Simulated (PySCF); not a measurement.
Isomers of CH3B3. Isolated molecules, 0 K electronic values unless said otherwise. One relaxed conformer stands for each flexible species; it need not be the lowest. Strings in code marks are SMILES.

The HOMO from two functionals at the same geometries (PBE0-D3(BJ)/def2-TZVP), both in PySCF: PBE-D3(BJ)/def2-TZVP and ωB97X-D3(BJ)/def2-TZVP. 

```json
[
 {"species": "`B=C=BB`", "PBE-D3(BJ)/def2-TZVP (eV)": "-6.51", "ωB97X-D3(BJ)/def2-TZVP (eV)": "-9.64"},
 {"species": "`B1B2BC12`", "PBE-D3(BJ)/def2-TZVP (eV)": "-6.64", "ωB97X-D3(BJ)/def2-TZVP (eV)": "-10.30"},
 {"species": "`B1B2CB12`", "PBE-D3(BJ)/def2-TZVP (eV)": "-5.77", "ωB97X-D3(BJ)/def2-TZVP (eV)": "-8.95"},
 {"species": "`BB1B=C1`", "PBE-D3(BJ)/def2-TZVP (eV)": "-6.90", "ωB97X-D3(BJ)/def2-TZVP (eV)": "-10.47"},
 {"species": "`BC1BB=1`", "PBE-D3(BJ)/def2-TZVP (eV)": "-6.87", "ωB97X-D3(BJ)/def2-TZVP (eV)": "-10.35"},
 {"species": "`B1B(C)B=1`", "PBE-D3(BJ)/def2-TZVP (eV)": "-6.11", "ωB97X-D3(BJ)/def2-TZVP (eV)": "-9.40"}
]
```

Over these rows, drawn at random from the members with no instability flagged (it was tested for open shells, ions and some series alone), PBE minus ωB97X-D3(BJ): mean +3.38 eV, from +3.13 eV to +3.67 eV.
